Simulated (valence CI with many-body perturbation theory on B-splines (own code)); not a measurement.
Ladder of approximations for Md85+

Calculated by valence CI with perturbative core correlation (CI+MBPT): six valence electrons over a frozen Dirac-Fock core [Ne], radial functions for each j: 9 s, 9 p, 8 d, 6 f, 3 g, 1 h, with the one-electron correlation potential Σ1 (screened to all orders), the two-electron term Σ2, the three-electron term Σ3, Breit, model QED; selected single and double excitations, second order for the rest, scaled by the run's own slope (own B-spline code, finite nucleus).

The last digits are not significant, and no measured levels were compared; by estimate large intervals hold to a few tenths of a per cent, small ones and those within an open d or f shell to about a per cent. Among the levels kept, up to 1400 cm⁻¹ of a level comes from second order outside the variational space, and about a tenth of that is noise between levels of different J, which matters for small intervals.

Each rung adds one term. CI alone is the Dirac-Coulomb CI over the frozen core; QED comes last and gives the full result, which names the levels. Energies are above (3s^2 3p1/2^2 3p3/2^2) J=2 on the same rung, in × 10³ cm⁻¹.

Levels are named by their leading jj configuration (3d3/2^4 stands for four electrons in 3d with j = 3/2), which in mixed levels can hold well under half, so a name can repeat and another be missing.

```csv
Level,CI alone
(3s^2 3p1/2^2 3p3/2^2) J=0,228.73
(3s^2 3p1/2^2 3p3/2 3d3/2) J=2,2892.1
(3s^2 3p1/2^2 3p3/2 3d3/2) J=3,3010.4
(3s^2 3p1/2^2 3p3/2 3d3/2) J=1,3001.2
(3s^2 3p1/2^2 3p3/2 3d3/2) J=0,2990.3
(3s^2 3p1/2^2 3p3/2 3d5/2) J=4,5701.1
(3s^2 3p1/2^2 3p3/2 3d5/2) J=2,5806.0
(3s^2 3p1/2^2 3d3/2^2) J=2,5909.5
(3s^2 3p1/2^2 3p3/2 3d5/2) J=3,6018.0
(3s^2 3p1/2^2 3p3/2 3d5/2) J=1,6146.1
(3s^2 3p1/2^2 3d3/2^2) J=0,6201.1
(3s^2 3p1/2^2 3d3/2 3d5/2) J=3,8788.0
(3s^2 3p1/2^2 3d3/2 3d5/2) J=2,8914.2
(3s^2 3p1/2^2 3d3/2 3d5/2) J=4,8980.1
(3s^2 3p1/2^2 3d3/2 3d5/2) J=1,8968.7
(3s^2 3p1/2^2 3d5/2^2) J=4,11768
```

Question: What do these energies become with core correlation, Breit and QED?

Answer: (3s^2 3p1/2^2 3p3/2^2) J=0 240.90 (+12.18); (3s^2 3p1/2^2 3p3/2 3d3/2) J=2 2849.5 (-42.61); (3s^2 3p1/2^2 3p3/2 3d3/2) J=3 2956.1 (-54.30); (3s^2 3p1/2^2 3p3/2 3d3/2) J=1 2961.1 (-40.13); (3s^2 3p1/2^2 3p3/2 3d3/2) J=0 2965.0 (-25.31); (3s^2 3p1/2^2 3p3/2 3d5/2) J=4 5602.4 (-98.74); (3s^2 3p1/2^2 3p3/2 3d5/2) J=2 5714.8 (-91.26); (3s^2 3p1/2^2 3d3/2^2) J=2 5824.8 (-84.74); (3s^2 3p1/2^2 3p3/2 3d5/2) J=3 5917.9 (-100.10); (3s^2 3p1/2^2 3p3/2 3d5/2) J=1 6064.1 (-82.08); (3s^2 3p1/2^2 3d3/2^2) J=0 6140.3 (-60.83); (3s^2 3p1/2^2 3d3/2 3d5/2) J=3 8650.3 (-137.71); (3s^2 3p1/2^2 3d3/2 3d5/2) J=2 8780.2 (-134.04); (3s^2 3p1/2^2 3d3/2 3d5/2) J=4 8822.4 (-157.75); (3s^2 3p1/2^2 3d3/2 3d5/2) J=1 8855.0 (-113.65); (3s^2 3p1/2^2 3d5/2^2) J=4 11574 (-195.07).

Question: How does the ionisation energy move along the ladder, and which term matters most?

Answer: CI alone 12524, + Σ1 12525, + Σ2 12526, + Σ3 12525, + Breit 12511, + QED 12507 eV. The largest step is Breit, -14 eV. NIST lists 12500 ± 220 eV (theoretical).

The run behind this took 7.6 min of wall time on one thread of Intel Xeon at 2.3 GHz. The host was shared, so the time is rough.
